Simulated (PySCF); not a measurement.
Compound: C₇H₁₅GaO.
Numbering: `[CH2:1]=[CH:2][CH2:3][GaH2-:4][O+:5]1[CH2:6][CH2:7][CH2:8][CH2:9]1` (hydrogens: H10, H11 on C1; H12 on C2; H13, H14 on C3; H15, H16 on Ga4; H17, H18 on C6; H19, H20 on C7; H21, H22 on C8; H23, H24 on C9)
Bond orders are those of one Lewis drawing.

Computed by this run: PySCF, PBE0-D3(BJ)/def2-SVP geometry optimisation, gas phase; density fitting, grid level 1; the optimiser is geomeTRIC in internal coordinates, started from a GFN2-xTB structure with every atom displaced at random (about 0.01 Å).

Step 3: E = -61896.6373 eV
```
atom  x, y, z in Å  |  force x, y, z in eV/Å
C1      3.6016   -0.7296    0.4699    0.064   0.104  -0.050
C2      2.7196   -0.5020   -0.5114    0.001  -0.036  -0.008
C3      2.3145    0.8142   -1.0647    0.032   0.016  -0.008
Ga4     0.7452    1.5552   -0.0695   -0.050  -0.008   0.016
O5     -0.5066   -0.1672   -0.1829    0.006   0.023   0.005
C6     -1.2021   -0.6924    0.9482    0.012   0.005   0.028
C7     -2.6807   -0.3572    0.7139    0.004   0.003  -0.007
C8     -2.7444    0.0608   -0.7688   -0.002  -0.040   0.000
C9     -1.3712   -0.3163   -1.3052   -0.001  -0.013  -0.029
H10     4.1534    0.0942    0.9368   -0.003  -0.038   0.021
H11     3.8136   -1.7399    0.8256   -0.012  -0.025   0.023
H12     2.2031   -1.3727   -0.9359   -0.050  -0.018   0.007
H13     2.0537    0.7381   -2.1315    0.004   0.008  -0.029
H14     3.1217    1.5615   -0.9780    0.003  -0.010   0.037
H15     0.8444    1.6133    1.5073    0.002   0.002   0.009
H16    -0.2390    2.5570   -0.8168    0.009  -0.016  -0.017
H17    -1.0279   -1.7808    0.9829    0.003  -0.003  -0.001
H18    -0.7621   -0.2355    1.8436   -0.004   0.000  -0.008
H19    -3.3163   -1.2277    0.9292   -0.001   0.000  -0.004
H20    -3.0129    0.4611    1.3672    0.001   0.000   0.003
H21    -3.5555   -0.4321   -1.3228    0.008  -0.001   0.004
H22    -2.8862    1.1462   -0.8583   -0.007   0.041   0.002
H23    -1.3283   -1.3675   -1.6440   -0.007   0.024  -0.002
H24    -0.9987    0.3355   -2.1072   -0.013  -0.019   0.012
```

Step 4: E = -61896.6409 eV
```
atom  x, y, z in Å  |  force x, y, z in eV/Å
C1      3.6132   -0.7324    0.4615    0.030  -0.015  -0.095
C2      2.7111   -0.4957   -0.5002    0.093   0.080   0.093
C3      2.3309    0.8274   -1.0504   -0.050  -0.014  -0.065
Ga4     0.7378    1.5513   -0.0755    0.006   0.040  -0.057
O5     -0.5108   -0.1659   -0.1917    0.030   0.002   0.017
C6     -1.1986   -0.6919    0.9445    0.010   0.012   0.013
C7     -2.6790   -0.3615    0.7155   -0.004   0.007   0.016
C8     -2.7513    0.0583   -0.7658   -0.004  -0.075  -0.019
C9     -1.3802   -0.3167   -1.3095   -0.033  -0.012  -0.021
H10     4.2140    0.0718    0.9010   -0.044  -0.007  -0.004
H11     3.7933   -1.7446    0.8262    0.023  -0.062   0.053
H12     2.1507   -1.3535   -0.8945   -0.026  -0.015   0.010
H13     2.0898    0.7601   -2.1229   -0.020   0.020  -0.029
H14     3.1378    1.5719   -0.9440    0.014  -0.027   0.059
H15     0.8198    1.6091    1.5008   -0.010   0.018   0.021
H16    -0.2285    2.5443   -0.8582   -0.008  -0.013   0.019
H17    -1.0183   -1.7791    0.9816   -0.003  -0.008  -0.006
H18    -0.7566   -0.2301    1.8364   -0.003   0.000  -0.011
H19    -3.3119   -1.2334    0.9330    0.001  -0.004  -0.006
H20    -3.0098    0.4547    1.3723   -0.004   0.001  -0.003
H21    -3.5628   -0.4375   -1.3168    0.004  -0.001   0.009
H22    -2.8985    1.1422   -0.8556    0.000   0.066   0.007
H23    -1.3398   -1.3684   -1.6467    0.004   0.027  -0.009
H24    -1.0133    0.3357   -2.1133   -0.007  -0.019   0.005
```

Step 5: E = -61896.6431 eV
```
atom  x, y, z in Å  |  force x, y, z in eV/Å
C1      3.6318   -0.7560    0.4531   -0.011   0.074  -0.087
C2      2.7117   -0.4824   -0.4819   -0.003  -0.052   0.017
C3      2.3424    0.8428   -1.0359    0.001  -0.026   0.027
Ga4     0.7275    1.5603   -0.0868    0.057   0.048  -0.071
O5     -0.5142   -0.1580   -0.2007    0.010  -0.012   0.006
C6     -1.1929   -0.6856    0.9408    0.009  -0.001  -0.001
C7     -2.6771   -0.3673    0.7178   -0.001   0.007   0.026
C8     -2.7599    0.0506   -0.7632    0.002  -0.040  -0.025
C9     -1.3891   -0.3159   -1.3139   -0.044  -0.001   0.001
H10     4.2676    0.0267    0.8799   -0.003   0.006   0.009
H11     3.7825   -1.7749    0.8159    0.010  -0.022   0.021
H12     2.1116   -1.3240   -0.8534   -0.012  -0.023  -0.007
H13     2.1164    0.7808   -2.1131   -0.006  -0.002   0.008
H14     3.1493    1.5842   -0.9112    0.011  -0.005   0.046
H15     0.7887    1.6299    1.4904   -0.018   0.027   0.014
H16    -0.2273    2.5383   -0.9006   -0.016  -0.006   0.032
H17    -1.0035   -1.7712    0.9804   -0.006  -0.004  -0.004
H18    -0.7504   -0.2167    1.8284   -0.002   0.001  -0.002
H19    -3.3026   -1.2437    0.9385    0.006  -0.005  -0.003
H20    -3.0110    0.4467    1.3758   -0.005   0.000  -0.005
H21    -3.5702   -0.4523   -1.3091   -0.001   0.001   0.007
H22    -2.9163    1.1343   -0.8530    0.008   0.029   0.005
H23    -1.3448   -1.3672   -1.6500    0.011   0.007  -0.009
H24    -1.0312    0.3371   -2.1204    0.001  -0.004  -0.005
```

**Question.** Estimate the geometry and energy of step 6. (The exact step hangs on the optimiser's Hessian estimate; all steps are aligned on step 5, rigid shifts and turns removed.)

**Answer.** E = -61896.6459 eV, largest force 0.091 eV/Å
```
atom  x, y, z in Å  |  force x, y, z in eV/Å
C1      3.6524   -0.7585    0.4440   -0.021   0.015  -0.018
C2      2.7086   -0.4943   -0.4686   -0.018  -0.037  -0.006
C3      2.3486    0.8345   -1.0212   -0.052  -0.036   0.022
Ga4     0.7258    1.5639   -0.0927    0.070   0.025  -0.053
O5     -0.5193   -0.1527   -0.2100   -0.023  -0.017  -0.009
C6     -1.1917   -0.6858    0.9330    0.012  -0.013  -0.012
C7     -2.6779   -0.3720    0.7186    0.002   0.004   0.015
C8     -2.7693    0.0517   -0.7603    0.006   0.015  -0.013
C9     -1.4005   -0.3080   -1.3200   -0.025   0.009   0.019
H10     4.2896    0.0386    0.8398    0.045  -0.015   0.028
H11     3.8133   -1.7699    0.8277   -0.003   0.033  -0.013
H12     2.0906   -1.3339   -0.8173    0.012   0.009  -0.007
H13     2.1316    0.7793   -2.1011    0.010   0.002   0.016
H14     3.1607    1.5675   -0.8801    0.001  -0.003   0.012
H15     0.7664    1.6453    1.4859   -0.015   0.023  -0.001
H16    -0.2199    2.5364   -0.9213   -0.019   0.006   0.023
H17    -0.9994   -1.7713    0.9674   -0.004   0.002   0.001
H18    -0.7462   -0.2184    1.8196    0.000   0.001   0.007
H19    -3.2987   -1.2522    0.9377    0.006  -0.003   0.000
H20    -3.0125    0.4377    1.3814   -0.004   0.000  -0.003
H21    -3.5812   -0.4512   -1.3036   -0.005   0.004   0.000
H22    -2.9288    1.1370   -0.8433    0.011  -0.021   0.001
H23    -1.3542   -1.3566   -1.6624    0.008  -0.012  -0.004
H24    -1.0488    0.3491   -2.1255    0.004   0.010  -0.006
```

The energy changes by -0.0028 eV. The first-order estimate −F·Δx gives -0.0047 eV and the mean of the old and new forces, exact on a quadratic surface, -0.0027 eV. The step makes an angle of 78° with the force vector and moves no atom by more than 0.047 Å.

What follows is the cost of the whole optimisation. The run took 14 min wall on Intel Xeon Platinum 8488C, one thread, no GPU, shared host with 48 logical CPUs at a one-minute load of 4.3, and the process peaked at 1.0 GiB of memory.
